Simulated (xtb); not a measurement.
HCl4Si2, charge +1, singlet, from a rough starting geometry (a state made from the parent by changing its charge); GFN2-xTB (xtb).

Input for xtb:
```
$ xtb mol.xyz --gfn 2 --chrg 1 --opt vtight --json

# file mol.xyz
7

Cl     2.62762495    -1.34235386    -0.23423584
Si     1.35975584     0.12530675    -0.29213295
Si    -1.04300015     0.00083314     0.19182474
Cl    -1.13543244    -0.64798230     2.17658306
Cl    -1.79371635    -1.38561605    -1.05034325
Cl    -1.78693882     1.71504894    -0.07559438
H      1.93338333     1.43396815    -0.70923589
```

**Question.** Predict the main parts of the log of this xtb run.

**Answer.** 
```
   ID    Z sym.   atoms
    1   17 Cl     1, 4-6
    2   14 Si     2, 3
    3    1 H      7

           -------------------------------------------------
          |                Calculation Setup                |
           -------------------------------------------------

           -------------------------------------------------
          |                 G F N 2 - x T B                 |
           -------------------------------------------------

          ...................................................
          :                      SETUP                      :
          :.................................................:
          :  # basis functions                  61          :
          :  # atomic orbitals                  55          :
          :  # shells                           19          :
          :  # electrons                        36          :
          :  max. iterations                   250          :
          :  Hamiltonian                  GFN2-xTB          :
          :  restarted?                      false          :
          :  GBSA solvation                  false          :
          :  PC potential                    false          :
          :  electronic temp.          300.0000000     K    :
          :  accuracy                    1.0000000          :
          :  -> integral cutoff          0.2500000E+02      :
          :  -> integral neglect         0.1000000E-07      :
          :  -> SCF convergence          0.1000000E-05 Eh   :
          :  -> wf. convergence          0.1000000E-03 e    :
          :  Broyden damping             0.4000000          :
          :  net charge                          1          :
          :  unpaired electrons                  0          :
          ...................................................

 iter      E             dE          RMSdq      gap      omega  full diag
   1    -21.8662931 -0.218663E+02  0.120E+01    2.97       0.0  T
   2    -21.9193622 -0.530691E-01  0.913E+00    2.34       1.0  T
   3    -21.9128546  0.650761E-02  0.394E+00    2.42       1.0  T
   4    -21.9147516 -0.189699E-02  0.202E+00    2.03       1.0  T
   5    -21.9288667 -0.141151E-01  0.120E+00    2.21       1.0  T
   6    -21.9327588 -0.389214E-02  0.626E-01    2.43       1.0  T
   7    -21.9339587 -0.119992E-02  0.272E-01    2.29       1.0  T
   8    -21.9341614 -0.202662E-03  0.161E-01    2.35       1.0  T
   9    -21.9341595  0.192701E-05  0.111E-01    2.32       1.0  T
  10    -21.9341726 -0.131469E-04  0.113E-01    2.31       1.0  T
  11    -21.9342169 -0.442393E-04  0.431E-02    2.33       1.0  T
  12    -21.9342225 -0.562726E-05  0.246E-02    2.33       1.5  T
  13    -21.9342234 -0.912806E-06  0.181E-02    2.33       2.1  T
  14    -21.9342238 -0.420649E-06  0.517E-03    2.33       7.3  T
  15    -21.9342238 -0.387135E-07  0.147E-03    2.33      25.8  T
  16    -21.9342238  0.584436E-08  0.176E-03    2.33      21.5  T
  17    -21.9342238 -0.192892E-08  0.173E-03    2.33      21.8  T
  18    -21.9342239 -0.972388E-08  0.707E-04    2.33      53.5  T
  19    -21.9342239 -0.149777E-08  0.126E-04    2.33     299.9  T

   *** convergence criteria satisfied after 19 iterations ***

         :::::::::::::::::::::::::::::::::::::::::::::::::::::
         ::                     SUMMARY                     ::
         :::::::::::::::::::::::::::::::::::::::::::::::::::::
         :: total energy             -21.881020639076 Eh    ::
         :: gradient norm              0.076324434545 Eh/a0 ::
         :: HOMO-LUMO gap              2.333233020417 eV    ::
         ::.................................................::
         :: SCC energy               -21.934203786462 Eh    ::
         :: -> isotropic ES            0.130968376511 Eh    ::
         :: -> anisotropic ES         -0.019899108928 Eh    ::
         :: -> anisotropic XC         -0.018898076130 Eh    ::
         :: -> dispersion             -0.009363587084 Eh    ::
[...]
 * total energy  :   -21.8810206 Eh     change       -0.4675016E-10 Eh
 * total energy  :   -21.8868424 Eh     change       -0.5821729E-02 Eh
 * total energy  :   -21.8870971 Eh     change       -0.2547444E-03 Eh
 * total energy  :   -21.8870908 Eh     change        0.6326169E-05 Eh
 * total energy  :   -21.8871972 Eh     change       -0.1064529E-03 Eh
 * total energy  :   -21.8871983 Eh     change       -0.1100009E-05 Eh
 * total energy  :   -21.8872015 Eh     change       -0.3142584E-05 Eh
 * total energy  :   -21.8872020 Eh     change       -0.4950973E-06 Eh
 * total energy  :   -21.8872023 Eh     change       -0.2877502E-06 Eh
 * total energy  :   -21.8872024 Eh     change       -0.1067802E-06 Eh
 * total energy  :   -21.8872025 Eh     change       -0.1197743E-06 Eh
 * total energy  :   -21.8872025 Eh     change       -0.1109317E-07 Eh
   *** GEOMETRY OPTIMIZATION CONVERGED AFTER 12 ITERATIONS ***
         :: total energy             -21.887202502678 Eh    ::
[...]
        12        2.0000           -0.6256913             -17.0259
        13        2.0000           -0.6027733             -16.4023
        14        2.0000           -0.6025208             -16.3954
        15        2.0000           -0.5923019             -16.1174
        16        2.0000           -0.5922231             -16.1152
        17        2.0000           -0.5870305             -15.9739
        18        2.0000           -0.5777736             -15.7220 (HOMO)
        19                         -0.4909701             -13.3600 (LUMO)
        20                         -0.4161355             -11.3236
        21                         -0.3941558             -10.7255
        22                         -0.3568820              -9.7113
        23                         -0.3456234              -9.4049
        24                         -0.3265840              -8.8868
        25                         -0.3021964              -8.2232
        26                         -0.2998045              -8.1581
        27                         -0.2423527              -6.5948
        28                         -0.2008546              -5.4655
        29                         -0.1948186              -5.3013
       ...                                ...                  ...
        55                          0.8053886              21.9157
      -------------------------------------------------------------
                  HL-Gap            0.0868035 Eh            2.3620 eV
             Fermi-level           -0.5343719 Eh          -14.5410 eV

     #   Z          covCN         q      C6AA      α(0)
     1  17 Cl       0.806     0.131    95.244    14.929
     2  14 Si       2.616     0.527   174.043    28.963
     3  14 Si       3.305     0.474   119.878    22.181
     4  17 Cl       0.811    -0.075   101.388    15.403
     5  17 Cl       0.811    -0.075   101.385    15.403
     6  17 Cl       0.811    -0.067   101.137    15.384
     7   1 H        0.918     0.085     1.925     2.170

 Mol. C6AA /au·bohr⁶  :       4201.561339
 Mol. C8AA /au·bohr⁸  :     213488.830878
 Mol. α(0) /au        :        114.434917

Wiberg/Mayer (AO) data.
largest (>0.10) Wiberg bond orders for each atom

 ---------------------------------------------------------------------------
     #   Z sym  total        # sym  WBO       # sym  WBO       # sym  WBO
 ---------------------------------------------------------------------------
     1  17 Cl   1.753 --     2 Si   1.658
     2  14 Si   3.398 --     1 Cl   1.658     7 H    0.882     3 Si   0.691
     3  14 Si   4.506 --     6 Cl   1.242     4 Cl   1.241     5 Cl   1.240
                             2 Si   0.691
     4  17 Cl   1.436 --     3 Si   1.241
     5  17 Cl   1.436 --     3 Si   1.240
     6  17 Cl   1.438 --     3 Si   1.242
     7   1 H    0.993 --     2 Si   0.882
 ---------------------------------------------------------------------------

Topologies differ in total number of bonds
Writing topology from bond orders to xtbtopo.mol

molecular dipole:
                 x           y           z       tot (Debye)
 q only:        2.010       0.047      -0.417
   full:        1.342      -0.161      -0.234       3.487
molecular quadrupole (traceless):
                xx          xy          yy          xz          yz          zz
 q only:        8.026      -0.737      -3.137      -2.575      -0.374      -4.889
  q+dip:       11.149      -2.261      -3.615      -3.460      -0.595      -7.534
   full:       10.335      -1.841      -5.204      -2.839       0.274      -5.130

optimized geometry written to: xtbopt.xyz

           -------------------------------------------------
          | TOTAL ENERGY              -21.887202502678 Eh   |
          | GRADIENT NORM               0.000022226854 Eh/α |
          | HOMO-LUMO GAP               2.362043332731 eV   |
           -------------------------------------------------

normal termination of xtb
```
